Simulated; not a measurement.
# Extrapolating along a basis family

System: CH5FOSi, singlet, geometry from GFN2-xTB. Level: MP2/cc-pV(D+d)Z run with an electronic-structure code. Sums are taken with unrounded values, so a last digit can differ.

Here is a job for the program.
Input:
```yaml
crystal:
  periodic: [false, false, false]
  atoms:
    - {symbol: Si, position_ang: [0.13646255, -0.19920830, 0.28491332]}
    - {symbol: C, position_ang: [1.34040274, 0.70438131, -0.85933678]}
    - {symbol: O, position_ang: [-0.77538189, -1.31273429, -0.45175775]}
    - {symbol: F, position_ang: [-0.86736644, 0.93034814, 0.86423853]}
    - {symbol: H, position_ang: [0.69967693, -0.90219834, 1.41522491]}
    - {symbol: H, position_ang: [2.00218829, 0.01012581, -1.36839396]}
    - {symbol: H, position_ang: [1.96162429, 1.40069433, -0.30453314]}
    - {symbol: H, position_ang: [0.81511623, 1.27730932, -1.62100285]}
    - {symbol: H, position_ang: [-1.42214489, -1.09456160, -1.11814543]}
basis:
  gaussian:
    orbitals: cc-pV_D+d_Z.json
magnetization: {spin_polarized: false}
correlation: {method: mp2}
```
The basis file holds cc-pV(D+d)Z in the JSON format of the Basis Set Exchange.

The same job in three bases:

```json
[
 {"basis": "cc-pV(D+d)Z", "X": "2", "SCF energy (Eh)": "-504.151124", "MP2 correlation (Eh)": "-0.616918"},
 {"basis": "cc-pV(T+d)Z", "X": "3", "SCF energy (Eh)": "-504.253754", "MP2 correlation (Eh)": "-0.793485"},
 {"basis": "cc-pV(Q+d)Z", "X": "4", "SCF energy (Eh)": "-504.276815", "MP2 correlation (Eh)": "-0.857942"}
]
```

### Question
Estimate the basis-set limit of both parts.

### Answer
For E(X) = E∞ + A exp(-bX) three points give E∞ = E3 - (E3 - E2)²/(E1 + E3 - 2 E2) = -504.276815 - (-0.023061)²/(0.079569) = -504.28350 Eh, so the largest basis still lies 6.7 mEh above this estimate. The second step gains 0.22 of the first. Correlation goes as X⁻³: E∞ = (Y³E_Y - X³E_X)/(Y³ - X³) gives -0.86783 Eh from X = 2, 3 and -0.90498 Eh from X = 3, 4. Against the latter the three bases hold 68, 88, 95 % of the correlation energy: it converges far more slowly than the SCF part. The exponential form is used since the steps shrink steadily here. These limits are estimates from the fitted forms, not computed values.
